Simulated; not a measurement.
Question: These are the eigenvalues of the occupied orbitals of an atom or ion with whole-number occupations (hartree). Method: non-relativistic Kohn-Sham, PBE, spin-polarised, spherical densities, point nucleus; computed with a radial shooting solver on a logarithmic mesh with Libxc functionals.

| orbital | eigenvalue |
|---|---|
| 1s down | -4306.661 |
| 1s up | -4306.660 |
| 2s up | -764.2071 |
| 2s down | -764.2022 |
| 2p up | -741.4713 |
| 2p down | -741.4687 |
| 3s up | -202.6757 |
| 3s down | -202.6108 |
| 3p up | -191.3696 |
| 3p down | -191.3099 |
| 3d up | -170.2401 |
| 3d down | -170.1961 |
| 4s up | -58.39537 |
| 4s down | -58.37143 |
| 4p up | -53.03746 |
| 4p down | -53.01183 |
| 4d up | -43.01157 |
| 4d down | -42.98065 |
| 4f up | -29.01870 |
| 4f down | -28.96932 |
| 5s up | -18.38937 |
| 5s down | -18.18907 |
| 5p up | -16.19627 |
| 5p down | -15.99033 |
| 5d up | -12.28251 |
| 5d down | -12.06705 |
| 6s up | -7.63913 |
| 5f up | -7.50263 |
| 6s down | -7.48745 |

Which element is it, and in what charge state? The configuration may be excited. Open shells, if any, are filled with parallel spins first.

Answer: Z = 99, einsteinium, charge +12: Es12+ in [Hg] 5f7. The list shows which subshells hold electrons but not how many an open one holds; the 1s level, -4306.7 hartree, gives Z - s = 92.8 by -(Z - s)^2/2, which with screening narrows Z to a few neighbours, and the depths of the outer levels then fix element, charge and occupations together.

Timing: the calculation behind this took 0.31 s of wall time on one thread (processor not recorded).
